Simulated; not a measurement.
Species: Rn. Configuration: [Rn] (the NIST ground configuration). Calculated with a radial shooting solver on a logarithmic mesh with Libxc functionals: Dirac Kohn-Sham, BLYP, spin-unpolarised, spherical densities, point nucleus.

Unscreened Slater integrals over Kohn-Sham orbitals (hartree). Large and small components are both included.

F0(6p3/2,6p3/2): 0.34651
F2(6p3/2,6p3/2): 0.18423
F0(6p3/2,6p1/2): 0.37140
G2(6p3/2,6p1/2): 0.18934
F0(6p3/2,6s1/2): 0.39587
G1(6p3/2,6s1/2): 0.22366
F0(6p3/2,5d5/2): 0.43537
F2(6p3/2,5d5/2): 0.12758
G1(6p3/2,5d5/2): 0.040193
G3(6p3/2,5d5/2): 0.036206
F0(6p1/2,6p1/2): 0.40389
F0(6p1/2,6s1/2): 0.43747
G1(6p1/2,6s1/2): 0.29046
F0(6p1/2,5d5/2): 0.49640
G3(6p1/2,5d5/2): 0.060236
F0(6s1/2,6s1/2): 0.48275
F0(6s1/2,5d5/2): 0.57239
G2(6s1/2,5d5/2): 0.11177
F0(5d5/2,5d5/2): 0.82392
F2(5d5/2,5d5/2): 0.43421
F4(5d5/2,5d5/2): 0.29271

The run behind this took 0.18 s (wall time) on one thread (processor not recorded).
